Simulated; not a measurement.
Consider the redistribution: `CC[SiH2]SC` + `S[CH2][ZnH]` → `CC[SiH2]CS` + `C[S][ZnH]`.

Calculated with an electronic-structure code (gas phase, PBE0-D4/def2-TZVP geometries, no zero-point term in ΔE). CBS: MP2 limit from def2 TZ/QZ plus the TZ coupled-cluster correction, frozen cores. Functionals use def2-TZVPP. B3LYP here is the variant with VWN-RPA as its local correlation; programs differ in this. Scalar relativity is left out up to krypton. One conformer a species, not always the lowest.

`CC[SiH2]SC`:

Cartesian coordinates in Å:
```
C 0.610 1.917 -0.452
C 0.671 0.506 -1.026
Si 1.049 -0.817 0.247
S -0.365 -0.862 1.840
C -1.854 -1.322 0.908
H 0.376 2.655 -1.223
H 1.563 2.203 0.000
H -0.152 1.993 0.328
H 1.442 0.434 -1.803
H -0.272 0.248 -1.521
H 2.353 -0.554 0.913
H 1.086 -2.148 -0.424
H -1.701 -2.250 0.357
H -2.650 -1.474 1.636
H -2.155 -0.530 0.222
```

`S[CH2][ZnH]`:

```xyz
7

S    -0.700   -1.049    1.207
C     0.115    0.455    0.581
Zn    0.057    0.411   -1.367
H    -0.022   -1.965    0.497
H     1.097    0.577    1.040
H    -0.514    1.274    0.941
H    -0.034    0.296   -2.898
```

`CC[SiH2]CS`:

Cartesian coordinates in Å:
```
C 1.042 -0.529 -1.415
C 0.178 0.685 -1.081
Si 0.029 1.020 0.759
C -0.594 -0.496 1.686
S -2.200 -1.082 1.080
H 0.625 -1.449 -0.996
H 2.053 -0.422 -1.014
H 1.131 -0.676 -2.494
H -0.826 0.573 -1.502
H 0.593 1.586 -1.545
H 1.374 1.374 1.301
H -0.902 2.151 1.013
H 0.134 -1.311 1.690
H -0.769 -0.222 2.730
H -1.868 -1.203 -0.215
```

`C[S][ZnH]`:

Cartesian coordinates in Å:
```
C 0.534 0.992 -0.173
S 0.631 -0.673 -0.914
Zn -0.862 -1.772 0.213
H 0.811 0.982 0.881
H -0.455 1.432 -0.291
H 1.251 1.612 -0.711
H -1.911 -2.572 0.994
```

```csv
level,ΔE (kJ/mol),difference from CCSD(T)/CBS
PBE-D4,-35.2,6.3
r2SCAN-D4,-39.1,2.4
PBE0-D4,-39.3,2.2
B3LYP-D4,-40.6,0.9
ωB97X-V,-41.2,0.3
ωB97M-V,-40.7,0.8
B2PLYP,-39.7,1.8
PBE,-35.0,6.5
r2SCAN,-38.9,2.6
PBE0,-39.1,2.4
B3LYP,-40.2,1.3
HF/def2-TZVPP,-53.1,-11.6
MP2/def2-TZVPP,-36.5,5.0
SCS-MP2/def2-TZVPP,-38.5,3.0
CCSD/def2-TZVPP,-41.4,0.1
CCSD(T)/def2-TZVPP,-39.4,2.1
HF/def2-QZVPP,-53.9,-12.4
MP2/def2-QZVPP,-37.9,3.6
SCS-MP2/def2-QZVPP,-39.9,1.6
HF/CBS(def2),-54.0,-12.5
MP2/CBS(def2),-38.5,3.0
CCSD/CBS(def2),-43.4,-1.9
CCSD(T)/CBS,-41.5,0
```

Largest T1 diagnostic among the species: 0.014.

In def2-TZVPP, CCSD(T) changes the Hartree–Fock value by +13.6 kJ/mol (the triples alone add +2.0 kJ/mol) and MP2 by +16.6 kJ/mol. From PBE to PBE0 (25 % exact exchange), in def2-TZVPP and without D4, ΔE moves by −4.1 kJ/mol.

Wall times of runs on species here (7 to 15 atoms): PBE0-D4/def2-TZVPP single point (4 runs), 1.5 to 4.1 s each on 2 to 4 threads, plus one NVIDIA H100 GPU for 2 of the runs; r2SCAN-D4/def2-TZVPP single point (4 runs), 2.6 to 7 s each on 2 to 4 threads, plus one NVIDIA H100 GPU for 2 of the runs; CCSD(T)/def2-TZVPP single point (2 runs), 4.9 to 6.5 s each on one NVIDIA H100 GPU, with 2 threads; PBE0-D4/def2-TZVP vibrational analysis (2 runs), 43 s to 1.9 min each on 2 to 4 threads. They ran on various AMD EPYC and Arm Neoverse processors. The hosts and some GPUs were shared with other jobs. The program was a development build.
